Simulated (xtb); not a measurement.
xtb input (GFN1-xTB):

```bash
xtb mol.xyz --gfn 1 --sp --chrg 1 --uhf 0
```
mol.xyz:
```
4

Si    -1.75970509     0.01797307    -0.00365181
I      0.55884607    -0.00570788     0.00115974
H     -2.47847676     1.29880875    -0.00643869
H     -2.50449345    -1.24791426    -0.00390218
```

Output:

```
           -------------------------------------------------
          |                Calculation Setup                |
           -------------------------------------------------

           -------------------------------------------------
          |                 G F N 1 - x T B                 |
           -------------------------------------------------

        Reference                      10.1021/acs.jctc.7b00118
      * Hamiltonian:
        H0-scaling (s, p, d)           1.850000    2.250000    2.000000
        zeta-weighting                 0.000000
      * Dispersion:
        s8                             2.400000
        a1                             0.630000
        a2                             5.000000
        s9                             0.000000
      * Repulsion:
        kExp                           1.500000
        rExp                           1.000000
      * Coulomb:
        alpha                          2.000000
        third order                    atomic
        anisotropic                    false
      * Halogen bond correction:
        rad-scale                      1.300000
        damping                        0.440000

          ...................................................
          :                      SETUP                      :
          :.................................................:
          :  # basis functions                  24          :
          :  # atomic orbitals                  22          :
          :  # shells                           10          :
          :  # electrons                        12          :
          :  # halogen bonds                     0          :
          :  max. iterations                   250          :
          :  Hamiltonian                  GFN1-xTB          :
          :  restarted?                      false          :
          :  GBSA solvation                  false          :
          :  PC potential                    false          :
          :  electronic temp.          300.0000000     K    :
          :  accuracy                    1.0000000          :
          :  -> integral cutoff          0.2500000E+02      :
          :  -> integral neglect         0.1000000E-07      :
          :  -> SCF convergence          0.1000000E-05 Eh   :
          :  -> wf. convergence          0.2000000E-04 e    :
          :  Broyden damping             0.4000000          :
          :  net charge                          1          :
          :  unpaired electrons                  0          :
          ...................................................

 iter      E             dE          RMSdq      gap      omega  full diag
   1     -6.3568720 -0.635687E+01  0.674E+00    5.49       0.0  T
   2     -6.4392482 -0.823762E-01  0.399E+00    4.45       1.0  T
   3     -6.4692276 -0.299794E-01  0.232E+00    5.25       1.0  T
   4     -6.4841128 -0.148852E-01  0.742E-01    4.74       1.0  T
   5     -6.4867408 -0.262803E-02  0.302E-01    5.00       1.0  T
   6     -6.4866587  0.820902E-04  0.336E-01    4.84       1.0  T
   7     -6.4874140 -0.755254E-03  0.682E-03    4.93       7.3  T
   8     -6.4874142 -0.206096E-06  0.286E-03    4.93      17.5  T
   9     -6.4874142 -0.503199E-07  0.231E-04    4.93     216.3  T
  10     -6.4874142 -0.338072E-09  0.178E-06    4.93   28106.9  T
  11     -6.4874142 -0.204281E-13  0.589E-07    4.93   84956.8  T

   *** convergence criteria satisfied after 11 iterations ***

         #    Occupation            Energy/Eh            Energy/eV
      -------------------------------------------------------------
         1        2.0000           -1.1353000             -30.8931
         2        2.0000           -0.8689054             -23.6441
         3        2.0000           -0.7034862             -19.1428
         4        2.0000           -0.7020315             -19.1032
         5        2.0000           -0.6953976             -18.9227
         6        2.0000           -0.6875880             -18.7102 (HOMO)
         7                         -0.5063758             -13.7792 (LUMO)
         8                         -0.4898444             -13.3293
         9                         -0.4304825             -11.7140
        10                         -0.3900810             -10.6146
        11                         -0.3888765             -10.5819
       ...                                ...                  ...
        22                          1.2245865              33.3227
      -------------------------------------------------------------
                  HL-Gap            0.1812122 Eh            4.9310 eV
             Fermi-level           -0.5969819 Eh          -16.2447 eV

 SCC (total)                   0 d,  0 h,  0 min,  0.006 sec
 SCC setup                      ...        0 min,  0.000 sec (  2.863%)
 Dispersion                     ...        0 min,  0.000 sec (  1.353%)
 classical contributions        ...        0 min,  0.000 sec (  0.667%)
 integral evaluation            ...        0 min,  0.001 sec ( 22.345%)
 iterations                     ...        0 min,  0.003 sec ( 40.416%)
 molecular gradient             ...        0 min,  0.002 sec ( 27.724%)
 printout                       ...        0 min,  0.000 sec (  4.264%)

         :::::::::::::::::::::::::::::::::::::::::::::::::::::
         ::                     SUMMARY                     ::
         :::::::::::::::::::::::::::::::::::::::::::::::::::::
         :: total energy              -6.437672733009 Eh    ::
         :: gradient norm              0.060972655035 Eh/a0 ::
         :: HOMO-LUMO gap              4.931034888459 eV    ::
         ::.................................................::
         :: SCC energy                -6.487414238913 Eh    ::
         :: -> electrostatic           0.109956695228 Eh    ::
         :: repulsion energy           0.050860187950 Eh    ::
         :: dispersion energy         -0.001118682046 Eh    ::
         :: halogen bond corr.         0.000000000000 Eh    ::
         :: add. restraining           0.000000000000 Eh    ::
         :: total charge               1.000000000000 e     ::
         :::::::::::::::::::::::::::::::::::::::::::::::::::::

           -------------------------------------------------
          |                Property Printout                |
           -------------------------------------------------

    * Orbital Energies and Occupations

         #    Occupation            Energy/Eh            Energy/eV
      -------------------------------------------------------------
         1        2.0000           -1.1353000             -30.8931
         2        2.0000           -0.8689054             -23.6441
         3        2.0000           -0.7034862             -19.1428
         4        2.0000           -0.7020315             -19.1032
         5        2.0000           -0.6953976             -18.9227
         6        2.0000           -0.6875880             -18.7102 (HOMO)
         7                         -0.5063758             -13.7792 (LUMO)
         8                         -0.4898444             -13.3293
         9                         -0.4304825             -11.7140
        10                         -0.3900810             -10.6146
        11                         -0.3888765             -10.5819
        12                         -0.3465571              -9.4303
        13                         -0.3107546              -8.4561
        14                         -0.2953710              -8.0375
        15                         -0.2915462              -7.9334
        16                         -0.2745488              -7.4709
        17                         -0.2328482              -6.3361
       ...                                ...                  ...
Note: The following floating-point exceptions are signalling: IEEE_DENORMAL
normal termination of xtb
        22                          1.2245865              33.3227
      -------------------------------------------------------------
                  HL-Gap            0.1812122 Eh            4.9310 eV
             Fermi-level           -0.5969819 Eh          -16.2447 eV

  Mulliken/CM5 charges         n(s)   n(p)   n(d)
     1Si    0.62263  0.36778   1.439  1.319  0.619
     2I     0.26174  0.35002   1.971  4.784 -0.016
     3H     0.05781  0.14110   0.942  0.000  0.000
     4H     0.05781  0.14110   0.942  0.000  0.000

Wiberg/Mayer (AO) data.
largest (>0.10) Wiberg bond orders for each atom

 ---------------------------------------------------------------------------
     #   Z sym  total        # sym  WBO       # sym  WBO       # sym  WBO
 ---------------------------------------------------------------------------
     1  14 Si   3.528 --     2 I    1.775     4 H    0.876     3 H    0.876
     2  53 I    1.894 --     1 Si   1.775
     3   1 H    0.991 --     1 Si   0.876
     4   1 H    0.991 --     1 Si   0.876
 ---------------------------------------------------------------------------

Topologies differ in total number of bonds
Writing topology from bond orders to xtbtopo.mol

 dipole moment from electron density (au)
     X       Y       Z
  -2.7663   0.0283  -0.0057  total (Debye):    7.032

           -------------------------------------------------
          | TOTAL ENERGY               -6.437672733009 Eh   |
          | GRADIENT NORM               0.060972655035 Eh/α |
          | HOMO-LUMO GAP               4.931034888459 eV   |
           -------------------------------------------------

------------------------------------------------------------------------
------------------------------------------------------------------------
 total:
 SCF:
```
